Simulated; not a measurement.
These are the eigenvalues of the occupied orbitals of an atom or ion with whole-number occupations (eV). Method: scalar-relativistic Kohn-Sham, SCAN, spin-polarised, spherical densities, finite nucleus; meta-GGA in the generalised Kohn-Sham scheme; Fermi nuclear charge, rms radius of each element as measured or else 0.836 A^(1/3) + 0.57 fm; computed with a radial shooting solver on a logarithmic mesh with Libxc functionals.

| orbital | eigenvalue |
|---|---|
| 1s up | -183094.1 |
| 1s down | -183094.1 |
| 2s up | -36979.64 |
| 2s down | -36979.61 |
| 2p up | -28142.27 |
| 2p down | -28142.24 |
| 3s up | -9873.061 |
| 3s down | -9873.048 |
| 3p up | -7503.478 |
| 3p down | -7503.463 |
| 3d up | -6003.220 |
| 3d down | -6003.193 |
| 4s up | -2793.968 |
| 4s down | -2793.929 |
| 4p up | -2025.541 |
| 4p down | -2025.510 |
| 4d up | -1451.822 |
| 4d down | -1451.780 |
| 4f up | -912.2523 |
| 4f down | -912.2059 |
| 5s up | -706.0411 |
| 5s down | -705.9820 |
| 5p up | -453.1840 |
| 5p down | -453.1513 |
| 5d up | -245.8634 |
| 5d down | -245.8080 |
| 6s up | -117.2882 |
| 6s down | -116.9599 |
| 5f up | -56.0658 |
| 5f down | -55.9056 |
| 6p up | -52.8205 |
| 6p down | -52.3745 |
| 7s up | -8.5203 |
| 6d up | -6.1881 |
| 6d down | -5.4790 |

Which element is it, and in what charge state? The configuration may be excited. Open shells, if any, are filled with parallel spins first.

Answer. Z = 110, darmstadtium, charge 0: Ds in [Rn] 5f14 6d9 7s1. The list shows which subshells hold electrons but not how many an open one holds; the 1s level, -6728.6 hartree, gives Z - s = 116.0 by -(Z - s)^2/2, which with screening and relativity narrows Z to a few neighbours, and the depths of the outer levels then fix element, charge and occupations together.

Cost: the run behind this needed 0.4 s of wall time on one thread (processor not recorded).
